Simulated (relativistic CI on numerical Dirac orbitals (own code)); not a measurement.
Hyperfine structure of Pa²¹⁺, mass number 231

Computed by Dirac-Coulomb-Breit CI, separate exchange-only KLI orbitals for each configuration, QED by a radiative potential, unscaled Slater integrals (own radial code, finite nucleus).

CI space (outside the closed core [Kr] 4d10 4f14): 5s2.5p6.5d2, 5s2.5p6.5d.5f, 5s2.5p5.5d3, 5s2.5p6.5d.6s, 5s2.5p6.5d.5g, 5s.5p6.5d3, 5s2.5p5.5d2.5f, 5s2.5p6.5d.6p, 5s2.5p6.5f.6s, 5s2.5p6.6s.6p, 5s2.5p6.5f2, 5s2.5p5.5f3, 5s2.5p6.6s2, 5s2.5p5.5f.6s2, 5s2.5p6.5f.6p, 5s2.5p5.5f2.6p. Double excitations out of closed p, d and f shells are left out; levels of such configurations are missing from the list, as are those of other unlisted configurations, and high levels can miss mixing partners.

Nuclear spin I = 3/2, μ = 1.99 μN, Q = -1.72 b (tables of Stone and Pyykkö). The electronic factors are computed for point nuclear moments, without core polarisation or the Bohr-Weisskopf and QED corrections.

```json
{"Level": "5s2.5p6.5d2 3F_2", "E (cm⁻¹)": "0.0", "A (MHz)": "15890", "B (MHz)": "-1370"}
{"Level": "5s2.5p6.5d2 3F_3", "E (cm⁻¹)": "72914.2", "A (MHz)": "8852", "B (MHz)": "-5280"}
{"Level": "5s2.5p6.5d2 1G_4", "E (cm⁻¹)": "96178.1", "A (MHz)": "9350", "B (MHz)": "-26800"}
{"Level": "5s2.5p6.5d2 3P_1", "E (cm⁻¹)": "96643.6", "A (MHz)": "-1141", "B (MHz)": "-6150"}
{"Level": "5s2.5p6.5d2 3F_4", "E (cm⁻¹)": "161245.8", "A (MHz)": "6318", "B (MHz)": "-18000"}
```

Levels with J = 0, under 50 % of one LS term, or S terms without an open s electron are left out. Small factors come from cancelling terms and can be off by tens of per cent or more.

At this charge energies of transitions that change n are usually good to better than 1 %, and those within a shell (Δn = 0) to a few per cent. Terms inside the open d or f shell come out 10 to 20 % too wide with unscaled integrals.

(1) Give the hyperfine levels of 5s2.5p6.5d2 3F_2 relative to its centre of gravity.

## Answers

(1) With K = F(F + 1) − I(I + 1) − J(J + 1), E = AK/2 + B[¾K(K + 1) − I(I + 1)J(J + 1)]/[2I(2I − 1)J(2J − 1)]: F = 1/2: -72730, F = 3/2: -47680, F = 5/2: -7088, F = 7/2: 47340 MHz.

LS names give the leading component of a level, which can be under half, so a name can repeat, a term be missing and a line seem to break the LS rules.

Time and hardware: the run behind this took 2.9 s of wall time on one thread of Arm Neoverse N1. The host was shared, so the time is rough.
